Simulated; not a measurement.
Consider the ligand exchange at the Si–Te bond: `[SiH3][Te]CCl` + `C1[SiH2][AsH]1` → `[SiH3][As]1C[SiH2]1` + `ClC[TeH]`.

Isolated molecules relaxed with PBE0-D4/def2-TZVP; ΔE leaves out vibrations. CCSD(T)/CBS is the MP2 limit (def2-TZVPP, def2-QZVPP) plus CCSD(T) − MP2 in def2-TZVPP, frozen cores. def2 core potentials past Kr. For As, Te outer-core shells are correlated without core-valence functions, which leaves a few kJ/mol of doubt a bond. Scalar relativity is left out up to krypton. Each species was taken in one conformer, which may not be the lowest.

`[SiH3][Te]CCl`:

Cartesian coordinates in Å:
```
Si 1.090 -0.190 -1.349
Te -1.303 -0.500 -0.732
C -1.002 0.190 1.294
Cl -2.526 0.164 2.183
H 1.200 -0.608 -2.768
H 1.502 1.230 -1.203
H 1.976 -1.029 -0.501
H -0.634 1.212 1.276
H -0.301 -0.469 1.798
```

`C1[SiH2][AsH]1`:

```xyz
8

C     0.834   -0.414    0.264
Si   -0.469    0.214   -0.879
As   -0.954   -0.566    1.248
H     1.548    0.261    0.722
H     1.248   -1.399    0.074
H    -0.820   -0.627   -2.044
H    -0.514    1.666   -1.156
H    -0.873    0.864    1.771
```

`[SiH3][As]1C[SiH2]1`:

Cartesian coordinates in Å:
```
Si 1.428 -0.655 -1.025
As -0.895 -0.952 -0.770
C -1.214 0.953 -0.065
Si -0.845 -0.124 1.386
H 2.136 -1.930 -0.738
H 1.732 -0.251 -2.425
H 1.937 0.409 -0.115
H -2.243 1.254 -0.239
H -0.497 1.699 -0.392
H -1.973 -0.470 2.280
H 0.435 0.067 2.103
```

`ClC[TeH]`:

Cartesian coordinates in Å:
```
Cl 1.260 -1.593 -0.639
C 0.310 -0.378 0.221
Te -0.713 0.858 -1.216
H -0.414 -0.890 0.848
H 0.986 0.229 0.815
H -1.429 1.774 -0.029
```

```json
{"species": "`[SiH3][Te]CCl`", "CCSD/def2-SVP energy (Eh)": "-1056.48309"}
{"species": "`C1[SiH2][AsH]1`", "CCSD/def2-SVP energy (Eh)": "-2563.98905"}
{"species": "`[SiH3][As]1C[SiH2]1`", "CCSD/def2-SVP energy (Eh)": "-2854.12341"}
{"species": "`ClC[TeH]`", "CCSD/def2-SVP energy (Eh)": "-766.34120"}
```

Q: Work out ΔE.

A: ΔE = (-2854.12341) + (-766.34120) − (-1056.48309) − (-2563.98905) = 0.00753 Eh = +0.20 eV. CCSD(T)/CBS gives +0.19 eV.

Largest T1 diagnostic among the species: 0.012.

Leaving LDA and LC-ωPBE aside and taking each functional with its dispersion term where it has one, the values, not all of them listed here, spread over 0.05 eV, from B97M-V to B2PLYP. LDA lies −0.04 eV from PBE without D4. The D4 term adds −0.04 eV with B3LYP and −0.02 eV with PBE0; it sums over pairs of atoms, weighted by their polarisabilities, and B3LYP, whose exchange is more repulsive, gets the larger term. In def2-TZVPP, CCSD(T) changes the Hartree–Fock value by −0.10 eV (the triples alone add −0.01 eV) and MP2 changes it by −0.09 eV.

B3LYP here is the variant with VWN-RPA as its local correlation; programs differ in this.

Wall times of runs on species here (6 to 11 atoms): LC-wPBE/def2-TZVPP single point (4 runs), 2.4 to 2.8 s each; PBE0-D4/def2-TZVPP single point (4 runs), 2.6 to 3.4 s each; B97M-V/def2-TZVPP single point (4 runs), 9 to 10 s each; MP2/def2-QZVPP single point (4 runs), 12 to 23 s each; CCSD(T)/def2-TZVPP single point (4 runs), 51 s to 2.9 min each; PBE0-D4/def2-TZVP vibrational analysis (4 runs), 71 s to 2.7 min each. They ran on 2 to 4 threads of Arm Neoverse V1 or Arm Neoverse V2. The hosts were shared with other jobs. The program was a development build.
